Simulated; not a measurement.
Reactions of C₂H₈ClNOSi₂, SMILES `C=C[Si](N)(Cl)O[SiH3]`.

Calculated with an electronic-structure code (gas phase, PBE0-D4/def2-TZVP geometries, no zero-point term in ΔE). CBS: MP2 limit from def2 TZ/QZ plus the TZ coupled-cluster correction, frozen cores. This one scheme is used for every species. One conformer a species, not always the lowest.

```
                                                                                 reaction  MP2/CBS(def2) (kcal/mol)  CCSD(T)/CBS(def2) (kcal/mol)
                      `C=C[Si](N)(Cl)O[SiH3]` + `C#CO` → `C=C[Si](N)(O)Cl` + `C#CO[SiH3]`                       3.8                           4.3
          `C=C[Si](N)(Cl)O[SiH3]` + `C[SiH](O)F` → `O[SiH](F)[SiH3]` + `C=C[Si](N)(Cl)OC`                      57.1                          53.8
`C=C[Si](N)(Cl)O[SiH3]` + `B[SiH](O)[SiH3]` → `B[SiH]([SiH3])O[SiH3]` + `C=C[Si](N)(O)Cl`                       0.9                           0.8
                            `C=C[Si](N)(Cl)O[SiH3]` + H₂O → `C=C[Si](O)(Cl)O[SiH3]` + NH₃                     -10.2                         -10.6
                              `C=C[Si](N)(Cl)O[SiH3]` + H₂O → `C=C[Si](N)(O)Cl` + silanol                       6.4                           6.3
                  `C=C[Si](N)(Cl)O[SiH3]` + `[AlH3]` → `[AlH2][SiH3]` + `C=C[Si](N)(O)Cl`                      26.7                          24.3
                   `C=C[Si](N)(Cl)O[SiH3]` + SiH₄ → `N[Si]([SiH3])(Cl)O[SiH3]` + ethylene                       6.0                           4.6
                `C=C[Si](N)(Cl)O[SiH3]` + `N[SiH3]` → `[SiH3]N[SiH3]` + `C=C[Si](N)(O)Cl`                      12.7                          12.6
                                 `C=C[Si](N)(Cl)O[SiH3]` + H₂ → `C=C[SiH](N)Cl` + silanol                      27.9                          26.6
    `C=C[Si](N)(Cl)O[SiH3]` + `CC(=N)[SiH3]` → `C/C([SiH3])=N\[SiH3]` + `C=C[Si](N)(O)Cl`                      19.6                          20.0
```

Largest T1 diagnostic: 0.014, for `B[SiH](O)[SiH3]`.

Wall-clock times of runs on species here (2 to 15 atoms): PBE0-D4/def2-TZVP relaxation (24 runs), 0.15 s to 7.6 min each on 2 to 4 threads, plus one NVIDIA H100 GPU for 5 of the runs; PBE0-D4/def2-TZVP vibrational analysis (17 runs), 0.15 s to 5 min each on 2 to 4 threads. They ran on various AMD EPYC, Arm Neoverse and Intel Xeon processors (where recorded). Some hosts and some GPUs were shared with other jobs. The program was a development build.
